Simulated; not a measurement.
Values are calculated unless marked as measured or tabulated.
Coulomb parameter of the 5f shell of the americium ion Am+ in the model configuration [Rn] 5f6.5 7s1.5, as a second difference U = [E(n + 0.25) + E(n - 0.25) - 2 E(n)] / (0.25)^2 with all orbitals relaxed. "Bare": the charge of the atom changes with n. "Screened": the 7s shell takes up the change at fixed total charge, which measures U(5f,5f) + U(7s,7s) - 2 U(5f,7s). Code: a radial shooting solver on a logarithmic mesh with Libxc functionals. Model: scalar-relativistic Kohn-Sham, LDA (Slater exchange, Perdew-Wang correlation), spin-unpolarised, spherical densities, finite nucleus; Fermi nuclear charge, rms radius 5.9048 fm. Estimate both.

Answer. U(bare) = 11.919 eV, U(screened by 7s) = 3.570 eV, against the Slater integral F0(5f,5f) = 19.199 eV with frozen orbitals.

Timing: 5 timed runs behind this needed 0.19 to 0.2 s of wall time each (median 0.19 s), on one thread (processor not recorded).
